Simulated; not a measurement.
Reactions of `[NH2][GeH2][SiH2]O`.

Computed with an electronic-structure code on PBE0-D4/def2-TZVP structures; ΔE is electronic, products minus reactants. CCSD(T)/CBS adds triple-zeta CCSD(T) − MP2 to the extrapolated MP2 energy (def2 sets, frozen cores). This one scheme is used for every species. Functionals use def2-TZVPP. For Br, Ga, Ge, Se outer-core shells are correlated without core-valence functions, which leaves a few kJ/mol of doubt a bond. Scalar relativity is left out up to krypton. Each species was taken in one conformer, which may not be the lowest.

| reaction | PBE-D4 (kJ/mol) |
| --- | --- |
| `[NH2][GeH2][SiH2]O` + H₂O → `[NH2][GeH2][OH]` + `O[SiH3]` | 1 |
| `[NH2][GeH2][SiH2]O` + `O[Si](O)(O)S` → `O[SiH2]S[Si](O)(O)O` + `[NH2][GeH3]` | -59 |
| `[NH2][GeH2][SiH2]O` + `OCO[SiH2]F` → `[NH2][GeH2][CH2]O` + `O[SiH2]O[SiH2]F` | -124 |
| `[NH2][GeH2][SiH2]O` + `[NH2][GaH][OH]` → `[NH2][GaH][O][SiH2]O` + `[NH2][GeH3]` | -97 |
| `[NH2][GeH2][SiH2]O` + `N[SiH](O)F` → `[NH2][GeH2][O][SiH](N)F` + `O[SiH3]` | -27 |
| `[NH2][GeH2][SiH2]O` + `FC(S)=[Se]` → `O[SiH2][GeH2][SH]` + `NC(F)=[Se]` | -85 |
| `[NH2][GeH2][SiH2]O` + CH₃OH → `[NH2][GeH2][CH2]O` + `O[SiH3]` | 37 |
| `[NH2][GeH2][SiH2]O` + `OCO` → `OCO[SiH2]O` + `[NH2][GeH3]` | -73 |
| `[NH2][GeH2][SiH2]O` + `CC#[C][GeH3]` → `CC#[C][GeH2][NH2]` + `O[SiH2][GeH3]` | 3 |
| `[NH2][GeH2][SiH2]O` + `[SiH3]Br` → `O[SiH2][SiH2]Br` + `[NH2][GeH3]` | 16 |

Task: Give the CCSD(T)/CBS values in the same order. (An estimate is asked.)

Result: Computed: -18, -68, -155, -123, -49, -87, 26, -98, -4, 16 kJ/mol.

Largest T1 diagnostic: 0.016, for `FC(S)=[Se]`.

Wall-clock times of runs on species here (3 to 13 atoms): PBE-D4/def2-TZVPP single point (25 runs), 0.25 to 5.5 s each on 2 to 4 threads, plus one NVIDIA H100 GPU for 2 of the runs; PBE0-D4/def2-TZVP vibrational analysis (14 runs), 0.8 s to 3.3 min each on 2 to 4 threads. They ran on various AMD EPYC, Arm Neoverse and Intel Xeon processors (where recorded). Some hosts and some GPUs were shared, so the times are rough. The program was a development build.
